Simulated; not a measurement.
Species: the astatine ion At75+. Configuration: [Ne] (the NIST ground configuration). Calculated with a radial shooting solver on a logarithmic mesh with Libxc functionals: Dirac Kohn-Sham, BLYP, spin-unpolarised, spherical densities, finite nucleus; Fermi nuclear charge, rms radius 5.5391 fm.

Normalised radial functions P(r) = r R(r) (large component), r in bohr:

r           2p3/2    3p1/2
0.0009054  0.0143   0.0664
0.001124   0.0214   0.0820
0.001395   0.0319   0.1018
0.001717   0.0468   0.1260
0.002131   0.0693   0.1582
0.002645   0.1023   0.1998
0.003283   0.1501   0.2536
0.004042   0.2160   0.3203
0.005016   0.3126   0.4093
0.006225   0.4481   0.5228
0.007665   0.6267   0.6596
0.009513   0.8750   0.8332
0.01181    1.1995   1.0383
0.01454    1.5911   1.2581
0.01804    2.0762   1.4902
0.02239    2.6181   1.6885
0.02779    3.1653   1.7927
0.03421    3.6185   1.7281
0.04246    3.9057   1.4040
0.0527     3.8976   0.7557
0.06489    3.5507  -0.1626
0.08053    2.8678  -1.2836
0.09995    1.9999  -2.2961
0.1231     1.1905  -2.8500
0.1527     0.5572  -2.7759
0.1895     0.1976  -2.1204
0.2352     0.0500  -1.2541
0.2896     0.0090  -0.5727
0.3595     0.0009  -0.1675
0.4461     0.0000  -0.0306

2p3/2: eigenvalue -21068 eV, 0 radial nodes, <r> = 0.0600 bohr, 90 % of the charge inside 0.0971 bohr. 3p1/2 (empty): eigenvalue -9924.6 eV, 1 radial node at r = 0.0628 bohr, <r> = 0.142 bohr, 90 % of the charge inside 0.213 bohr.

Timing: the run behind this needed 0.04 s on one thread (processor not recorded).
